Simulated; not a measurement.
`NC[SiH2][SiH2]Cl` + `N[SiH3]` → `[SiH3]N[SiH2]Cl` + `NC[SiH3]`  (cleavage of the Si–Si bond)

Program: an electronic-structure code. Geometries: PBE0-D4/def2-TZVP. ΔE: electronic, gas phase. CCSD(T)/CBS is the MP2 limit (def2-TZVPP, def2-QZVPP) plus CCSD(T) − MP2 in def2-TZVPP, frozen cores. This one scheme is used for every species. DFT in def2-TZVPP. HSE06 is defined as in plane-wave codes. One conformer a species, not always the lowest.

CCSD(T)/CBS gives -74.7 kJ/mol.

**Question.** Another level gave -60.7 kJ/mol. Which?
A. ωB97M-V/def2-TZVPP
B. HSE06-D4/def2-TZVPP
C. PBE-QIDH/def2-TZVPP
D. LC-ωPBE/def2-TZVPP

**Answer.** B. HSE06-D4 -60.7, LC-ωPBE -67.7, PBE-QIDH -72.1, ωB97M-V -77.5 kJ/mol.

Largest T1 diagnostic among the species: 0.010.

From PBE to PBE0 (25 % exact exchange), in def2-TZVPP and without D4, ΔE moves by −6.1 kJ/mol. In def2-TZVPP, CCSD(T) changes the Hartree–Fock value by +12.9 kJ/mol (the triples alone add +1.6 kJ/mol) and MP2 changes it by +6.4 kJ/mol. Leaving LDA and LC-ωPBE aside and taking each functional with its dispersion term where it has one, the values, not all of them listed here, spread over 24.7 kJ/mol, from BHLYP-D4 to PBE-D4. LDA lies −5.7 kJ/mol from PBE without D4.

CCSD(T)/CBS has its own doubt, a few kJ/mol and more with outer-core shells, so smaller differences from it don't rank the levels.

Wall times of runs on species here (7 to 13 atoms): LC-wPBE/def2-TZVPP single point (3 runs), 0.7 to 2.4 s each; PBE0-D4/def2-TZVP vibrational analysis (4 runs), 15 s to 2.4 min each. They ran on 2 to 4 threads of Arm Neoverse V2 (where recorded). Some hosts were shared, so the times are rough. The program was a development build.
